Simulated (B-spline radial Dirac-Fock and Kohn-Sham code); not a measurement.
## Scattering functions of Bh⁶⁹⁺

System: Bh⁶⁹⁺ in the configuration [Kr] 4d2 (predicted ground configuration).

Input of the calculation (task.json; shells as n, l, electrons):

```json
{"items": [{
  "Z": 107,
  "q": 69,
  "cfg": [[1, 0, 2], [2, 0, 2], [2, 1, 6], [3, 0, 2], [3, 1, 6], [3, 2, 10], [4, 0, 2], [4, 1, 6], [4, 2, 2]],
  "A": 270,
  "rrms": 5.9733,
  "do": ["scatter"],
  "s": [0.0, 0.05, 0.1, 0.15, 0.2, 0.25, 0.3, 0.35, 0.4, 0.45, 0.5, 0.6, 0.7, 0.8, 0.9, 1.0, 1.1, 1.2, 1.4, 1.6, 1.8, 2.0, 2.5, 3.0, 3.5, 4.0, 5.0, 6.0],
  "pz": [0, 0.1, 0.2, 0.3, 0.4, 0.5, 0.6, 0.8, 1.0, 1.2, 1.4, 1.6, 1.8, 2.0, 2.5, 3.0, 4.0, 5.0, 7.0, 10.0, 15.0, 20.0, 30.0, 40.0, 60.0, 100.0],
  "hv_scatter": [1000, 5000, 17479.3, 30000, 50000, 200000, 500000, 1000000]
}]}
```

Launch: `python xray_run.py task.json out`

Level of theory: Dirac-Fock orbitals of the configuration average with a finite nucleus; a radial finite-basis atomic code. f₀ is the Fourier transform of the spherical electron density, S the Waller-Hartree incoherent function, and s = sin θ/λ. The electron scattering factor follows from the Mott-Bethe formula f_e = 0.023934 Å⁻¹·(Z − f₀)/s².

```csv
s (Å⁻¹),f₀,S,f_e (Å)
0,38.000,0.000,–
0.05,37.982,0.017,660.749
0.1,37.929,0.068,165.315
0.15,37.840,0.153,73.568
0.2,37.716,0.270,41.456
0.25,37.558,0.419,26.592
0.3,37.366,0.598,18.518
0.35,37.142,0.807,13.649
0.4,36.886,1.042,10.488
0.45,36.600,1.303,8.321
0.5,36.285,1.588,6.770
0.6,35.574,2.219,4.749
0.7,34.765,2.919,3.528
0.8,33.873,3.669,2.735
0.9,32.912,4.454,2.189
1,31.898,5.261,1.797
1.1,30.846,6.076,1.506
1.2,29.771,6.890,1.284
1.4,27.602,8.489,0.970
1.6,25.487,10.024,0.762
1.8,23.495,11.480,0.617
2,21.672,12.852,0.511
2.5,17.932,15.900,0.341
3,15.195,18.391,0.244
3.5,13.088,20.421,0.183
4,11.328,22.150,0.143
5,8.503,25.083,0.094
6,6.623,27.483,0.067
```

f₀ starts at the number of electrons, 38, and has fallen to half at s ≈ 2.36 Å⁻¹. The sum of ⟨r²⟩ over the electrons is 0.9694 bohr². For an ion f_e diverges as s goes to zero, because of the net charge.
